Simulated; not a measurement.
The numbers below are computed, except where a source is named.
Task: Coulomb parameter of the 5f shell of the protactinium ion Pa+ in the model configuration [Rn] 5f3 7s1, as a second difference U = [E(n + 0.5) + E(n - 0.5) - 2 E(n)] / (0.5)^2 with all orbitals relaxed. "Bare": the charge of the atom changes with n. "Screened": the 7s shell takes up the change at fixed total charge, which measures U(5f,5f) + U(7s,7s) - 2 U(5f,7s). Level of theory: Dirac Kohn-Sham, PBEsol, spin-unpolarised, spherical densities, finite nucleus; open shells are shared between the two j in proportion to 2j + 1; Fermi nuclear charge, rms radius 5.6995 fm (a radial shooting solver on a logarithmic mesh with Libxc functionals). Estimate both.

Result: U(bare) = 9.106 eV, U(screened by 7s) = 2.019 eV.

Cost: 5 timed runs behind this took 0.22 to 0.25 s of wall time each (median 0.23 s), on one thread (processor not recorded).
